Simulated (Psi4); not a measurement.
C$_{2}$H$_{7}$ClGaNO (SMILES CC[O][Ga]([NH2])[Cl]), singlet, at a GFN2-xTB geometry (such geometries of metal compounds can be far from the true shape).

Here is a job for Psi4.
```
memory 2 GB

molecule mol {
0 1
Ga    0.085596    0.209162    0.596965
Cl   -1.447440   -1.204143    0.715812
O     0.873126    0.769044   -0.863550
C     0.884336    0.511149   -2.250091
C    -0.026684   -0.640257   -2.653251
H     0.575193    1.428486   -2.766946
H     1.919216    0.283644   -2.535358
H    -1.057502   -0.405773   -2.383815
H     0.033406   -0.811309   -3.725487
H     0.276404   -1.547046   -2.126527
N     0.901541    0.962372    2.064281
H     0.321987    1.127218    2.881030
H     1.442602    1.796892    1.860866
}

set {
  basis sto-3g
  reference rks
}

energy('cam-b3lyp')
print_variables()
```

**Question.** Estimate the nuclear repulsion energy that CAM-B3LYP/STO-3G (Psi4) returns for this input.

**Answer.** 562.4200 Eh

**Question.** Give the dipole moment at the level CAM-B3LYP/STO-3G.

**Answer.** 2.79 D

**Question.** Predict the total energy from CAM-B3LYP/STO-3G.

**Answer.** -2565.1298 Eh

**Question.** Predict the number of basis functions from CAM-B3LYP/STO-3G.

**Answer.** 54
